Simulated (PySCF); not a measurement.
Vertical ionisation of several complexes

Computed with PySCF 2.14.0, r2SCAN, def2-SVP on the ligands and scalar-relativistic core potentials on the metal (def2; Stuttgart 1997 for actinides; CRENBL for Ra), no spin-orbit coupling, vacuum. One electron is taken off at the relaxed geometry; the lower of the one or two spin states computed is given. Charges are Mulliken's.

```json
{"compound": "RaF2(H2O)", "state": "singlet", "point group": "Cs", "M–first ligand (Å)": "2.324", "ionisation energy (eV)": "8.97", "−ε(HOMO) (eV)": "5.49", "state after": "doublet", "change of charge on M (e)": "0.40", "spin on M after (e)": "0.02"}
{"compound": "Hg(NCO)2", "state": "singlet", "point group": "C2h", "M–first ligand (Å)": "1.971", "ionisation energy (eV)": "9.87", "−ε(HOMO) (eV)": "7.20", "state after": "doublet", "change of charge on M (e)": "0.20", "spin on M after (e)": "0.00"}
{"compound": "OsO2Cl2", "state": "singlet", "point group": "C2v", "M–first ligand (Å)": "1.696", "ionisation energy (eV)": "9.77", "−ε(HOMO) (eV)": "6.71", "state after": "doublet", "change of charge on M (e)": "0.20", "spin on M after (e)": "0.56"}
{"compound": "OsO3(H2O)2", "state": "triplet", "point group": "C2", "M–first ligand (Å)": "1.738", "ionisation energy (eV)": "8.75", "−ε(HOMO) (eV)": "5.46", "state after": "doublet", "change of charge on M (e)": "0.23", "spin on M after (e)": "0.73"}
{"compound": "Tl(SH)3", "state": "singlet", "point group": "C3h", "M–first ligand (Å)": "2.478", "ionisation energy (eV)": "8.99", "−ε(HOMO) (eV)": "6.48", "state after": "doublet", "change of charge on M (e)": "0.10", "spin on M after (e)": "-0.06"}
```

**Question.** What follows for compound Bi(CH3)4F, state singlet, point group C2v, M–first ligand (Å) 2.280?

**Answer.** ionisation energy (eV): 7.97, −ε(HOMO) (eV): 5.51, state after: doublet, change of charge on M (e): -0.01, spin on M after (e): -0.05.

One start shape was tried for each compound. Distances are means of the shortest metal–ligand contacts. Open shells may have lower solutions than those found. Not shown here to be minima: Bi(CH3)4F, RaF2(H2O), Hg(NCO)2, OsO2Cl2, OsO3(H2O)2, Tl(SH)3. Where the spin on M lies well between 0 and 1 the hole is shared, which such functionals overdo.

Cost: 18 timed runs behind this (inputs of 5 to 18 atoms) took 4.4 s to 11 min of wall time each (median 33 s), on 2 to 4 threads of various AMD EPYC, Arm Neoverse and Intel Xeon processors. The hosts were shared with other jobs.
